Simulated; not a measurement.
Polarisabilities and homonuclear dispersion coefficients (atomic units). All-electron calculation, scalar-relativistic Kohn-Sham, LDA (Slater exchange, Perdew-Wang correlation), spin-polarised, spherical densities, finite nucleus; Fermi nuclear charge, rms radius of each element as measured or else 0.836 A^(1/3) + 0.57 fm. Program: a radial shooting solver on a logarithmic mesh with Libxc functionals. Response by self-consistent Sternheimer equations with the Hartree and adiabatic LDA kernel, the relativistic mass of each level held fixed and spin-orbit coupling left out. "Uncoupled" leaves out the induced potential. Quadrupole and octupole values are given only where no p, d or f shell is open.

| species | configuration | alpha1 (bohr^3) | alpha1, uncoupled | alpha2 (bohr^5) | alpha3 (bohr^7) | C6 | C8 | recommended alpha1 |
|---|---|---|---|---|---|---|---|---|
| Ne | [Ne] | 3.057 | 3.490 | 9.689 | 65.38 | 7.409 | 114.9 | 2.6611 +/- 3e-05 |
| Mg2+ | [Ne] | 0.5135 | 0.5822 | 0.6063 | 1.284 | 0.6234 | 3.754 | - |
| Al3+ | [Ne] | 0.2831 | 0.3187 | 0.2435 | 0.3600 | 0.2651 | 1.171 | - |
| Si4+ | [Ne] | 0.1713 | 0.1915 | 0.1129 | 0.1241 | 0.1279 | 0.4347 | - |
| P5+ | [Ne] | 0.1106 | 0.1228 | 0.05780 | 0.04932 | 0.06752 | 0.1826 | - |
| S6+ | [Ne] | 0.07490 | 0.08273 | 0.03189 | 0.02178 | 0.03816 | 0.08425 | - |
| Cl7+ | [Ne] | 0.05270 | 0.05790 | 0.01865 | 0.01044 | 0.02276 | 0.04184 | - |
| Ar8+ | [Ne] | 0.03824 | 0.04181 | 0.01143 | 0.005348 | 0.01419 | 0.02206 | - |

Recommended values: Schwerdtfeger and Nagle, table of static dipole polarisabilities (2023 update), measured or computed.

Time and hardware: 8 timed runs behind this took 0.46 to 4.9 s of wall time each (median 0.48 s), on one thread (processor not recorded).
